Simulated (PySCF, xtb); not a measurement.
CH5GaO2, SMILES C[O][GaH][OH].

GFN2-xTB in xtb at its own geometry gives an orbital gap of 4.58 eV and a dipole moment of 1.44 D.

Geometry optimised at PBE-D3(BJ)/def2-SVP. One conformer was computed; it need not be the lowest.

**Question.** What does PySCF with PBE/def2-TZVP give? (Estimate from the structure and the level; the computed values follow.)

**Answer.** gap 4.86 eV (levels -6.23 and -1.38 eV), dipole 1.63 D.
